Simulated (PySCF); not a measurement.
**Ionising HAt**

RHF-CCSD(T); basis H cc-pVDZ, At cc-pVDZ-PP with ECP60; scalar-relativistic core potentials; PySCF 2.14. Neutral (RHF): singlet (closed shell), Re = 1.703 Å, ωe = 2149 cm⁻¹, De = 2.89 eV.

HAt⁺ (UHF): doublet (π ↑), Re = 1.721 Å, ωe = 2080 cm⁻¹. The energies at the minima are -262.05920 hartree for HAt and -261.70139 for HAt⁺.

(1) Work out the adiabatic ionisation energy, without and with harmonic zero-point energies (1 hartree = 27.2114 eV, 1 eV = 8065.5 cm⁻¹), and the change of the bond length.

Correlated steps freeze 4 core orbitals. Correlated levels converge slowly with the basis: in double zeta they bind strong bonds too weakly, by up to about 1 eV, and carry superposition errors of some tenths. Spin–orbit coupling is left out, which matters for elements this heavy, above all for dissociation energies. Where the molecule has an RHF reference, its open-shell atoms are computed with UHF. States were picked by a PBE0 search and need not be the measured ground states.

Neutral and ion stand on different kinds of reference determinant, which adds to the error of the difference.

Results:

(1) At CCSD(T): 0.35781 hartree = 9.737 eV between the minima; the zero-point term (2080.0 − 2149.0)/2 cm⁻¹ = -0.004 eV makes it 9.732 eV. Re changes by +1.8 pm against the neutral. The electron leaves a π orbital, which is non-bonding in a hydride.
